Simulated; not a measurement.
Task: The mean radii <r> (bohr) of the occupied orbitals of an atom or ion are listed with their occupations. Method: Dirac Kohn-Sham, PBE, spin-unpolarised, spherical densities, finite nucleus; Fermi nuclear charge, rms radius of each element as measured or else 0.836 A^(1/3) + 0.57 fm; computed with a radial shooting solver on a logarithmic mesh with Libxc functionals.

| orbital | occ. | <r> |
|---|---|---|
| 1s1/2 | 2 | 0.01411 |
| 2s1/2 | 2 | 0.05847 |
| 2p1/2 | 2 | 0.04746 |
| 2p3/2 | 4 | 0.05741 |
| 3s1/2 | 2 | 0.1521 |
| 3p1/2 | 2 | 0.1430 |
| 3p3/2 | 4 | 0.1610 |
| 3d3/2 | 4 | 0.1390 |
| 3d5/2 | 6 | 0.1443 |
| 4s1/2 | 2 | 0.3316 |
| 4p1/2 | 2 | 0.3302 |
| 4p3/2 | 4 | 0.3662 |
| 4d3/2 | 4 | 0.3641 |
| 4d5/2 | 6 | 0.3751 |
| 4f5/2 | 6 | 0.3673 |
| 4f7/2 | 8 | 0.3728 |
| 5s1/2 | 2 | 0.6971 |
| 5p1/2 | 2 | 0.7268 |
| 5p3/2 | 4 | 0.8042 |
| 5d3/2 | 4 | 0.9025 |
| 5d5/2 | 6 | 0.9286 |
| 6s1/2 | 2 | 1.446 |
| 6p1/2 | 2 | 1.561 |

Name the element and its charge. Open shells, if any, fill j = l - 1/2 first.

Result: Z = 90, thorium, charge +8: Th8+ in [Hg] 6p2. The 1s radius gives Z: for a bare nucleus <r> = (2 gamma + 1)/(2Z) with gamma = sqrt(1 - (Z/c)^2), 0.01393 bohr for Z = 90, and screening makes it slightly larger (0.01411 here). The occupations add up to 82, and the charge is Z minus that.

Run time: the run behind this took 0.33 s (wall time) on one thread (processor not recorded).
